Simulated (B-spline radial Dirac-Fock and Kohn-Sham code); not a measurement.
## Auger decay of the L1 hole in Hs²⁺

System: hassium as Hs²⁺, [Rn] 5f14 6d5 7s1 (predicted ground configuration).

Model: independent-particle rates on relativistic LDA orbitals of the hole state (multipoles up to L = 3, Coulomb Auger matrix elements, transition energies from Dirac-Fock). Program: a radial atomic solver. Kinetic energies are configuration averages from the vacuum level; the two-hole energies are estimated from single-hole states.

```tsv
transition	kinetic energy (eV)	width (meV)	share (%)
L1-L3M1	285.1	1190	8.0
L1-L3M2	757.2	374	2.5
L1-L3M3	2902.1	390	2.6
L1-L3M4	3619.9	3170	21.3
L1-L3M5	4010.4	3530	23.7
L1-L3N4	8240.7	601	4.0
L1-L3N5	8345.8	666	4.5
L1-L3N6	8826.9	283	1.9
L1-L3N7	8856.8	321	2.2
L1-M1M3	18645.6	273	1.8
```

Coster-Kronig rates are the weakest part of this model and often come out 1.5 to 2.5 times too large. The listed channels hold 73 % of the non-radiative rate. Summed by principal shells, of 14.9 eV in all: LLM 58.1 %, LLN 18.7 %, LMM 9.9 %, LLO 5.7 %, LMN 4.7 %, LMO 1.2 %.

Values without a named source are computed, but for edge energies of neutral atoms, which are taken from tables.
